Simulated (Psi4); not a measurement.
C₇H₇O, doublet, geometry from GFN2-xTB. Base run: M06-2X/STO-3G run with Psi4.

Psi4 was given this input:
```
memory 2 GB

molecule {
0 2
  C    -2.81768532   -0.32396682   -0.28307830
  C    -1.33807357   -0.15438107   -0.11596451
  C    -0.45240414   -0.50055926   -1.12825950
  C     0.91087715   -0.33804004   -0.99052910
  C     1.44538695    0.18809075    0.19017884
  O     2.79470630    0.33489593    0.29488929
  C     0.54307014    0.51966633    1.16818007
  C    -0.80371845    0.37218053    1.06496024
  H    -3.04678168   -1.32160158   -0.65455207
  H    -3.20055120    0.39872599   -1.00414380
  H    -3.33746755   -0.17506653    0.65995238
  H    -0.84191564   -0.90944101   -2.04981453
  H     1.59798091   -0.60875677   -1.77773074
  H     3.00717248    0.70565301    1.15923371
  H    -1.46080448    0.65337680    1.87501403
}

set basis sto-3g
set reference uks

energy('m06-2x')
print_variables()
```

The base run was repeated with changes; each row names its change, and settings that it needs were set with it.

| change | ΔE vs base (mEh) | SCF cycles | grid points | basis functions |
|---|---|---|---|---|
| base | 0.000 | 12 | 313555 | 47 |
| puream = false | 0.055 | 12 | 313555 | 47 |
| dft_radial_scheme = multiexp | -0.001 | 12 | 335167 | 47 |
| dft_pruning_scheme = robust | -0.004 | 12 | 212603 | 47 |
| dft_radial_points = 150 | -0.001 | 12 | 622280 | 47 |
| d_convergence = 1e-4 | 0.000 | 10 | 313555 | 47 |
| damping_percentage = 20 | 0.000 | 17 | 313555 | 47 |
| guess = sap | 0.000 | 15 | 313555 | 47 |
| df_basis_scf = cc-pvqz-jkfit | 1.523 | 12 | 313555 | 47 |
| d_convergence = 1e-10 | 0.000 | 22 | 313555 | 47 |
| ints_tolerance = 1e-8 | 0.000 | 12 | 313555 | 47 |
| scf_type = dfdirj+link | -0.928 | 12 | 313555 | 47 |
| dft_basis_tolerance = 1e-8 | 0.000 | 12 | 308952 | 47 |

Open shells are given as the SCF converged; they aren't shown to be the lowest states, and a large step between rows can be another state.
